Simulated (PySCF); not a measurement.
SMILES COc1ccc(C(C)=O)cc1 (C9H10O2) (GFN2-xTB optimised geometry):

```
21

C     -1.000    -3.720     0.004
O     -1.617    -2.454     0.001
C     -0.837    -1.346     0.000
C     -1.517    -0.123    -0.001
C     -0.828     1.067    -0.001
C      0.569     1.077     0.000
C      1.384     2.313     0.002
C      0.640     3.628     0.011
O      2.596     2.274    -0.002
C      1.238    -0.147     0.000
C      0.556    -1.346     0.000
H     -0.385    -3.864     0.898
H     -0.386    -3.869    -0.889
H     -1.813    -4.443     0.006
H     -2.596    -0.143    -0.002
H     -1.385     1.990    -0.001
H      1.358     4.443     0.016
H      0.011     3.697     0.895
H      0.012     3.708    -0.874
H      2.318    -0.136     0.000
H      1.112    -2.270     0.000
```

Computed with B3LYP/def2-SVP (PySCF 2.14.0).

### Question
What are the frontier orbital energies and the dipole moment?

### Answer
HOMO-2 -7.36 eV, HOMO-1 -6.70 eV, HOMO -6.43 eV, LUMO -1.35 eV, LUMO+1 -0.44 eV; dipole moment 3.20 D.

On the same geometry PBE/def2-SVP in PySCF gives HOMO-2 -6.54 eV, HOMO-1 -5.62 eV, HOMO -5.27 eV, LUMO -2.05 eV, LUMO+1 -1.18 eV; dipole moment 3.33 D.

Meta-Löwdin charges at B3LYP/def2-SVP: C1 -0.07, O2 -0.33, C3 0.22, C4 -0.13, C5 -0.09, C6 -0.07, C7 0.36, C8 -0.33, O9 -0.42, C10 -0.06, C11 -0.17, H12 0.09, H13 0.09, H14 0.12, H15 0.11, H16 0.11, H17 0.11, H18 0.11, H19 0.11, H20 0.12, H21 0.11.
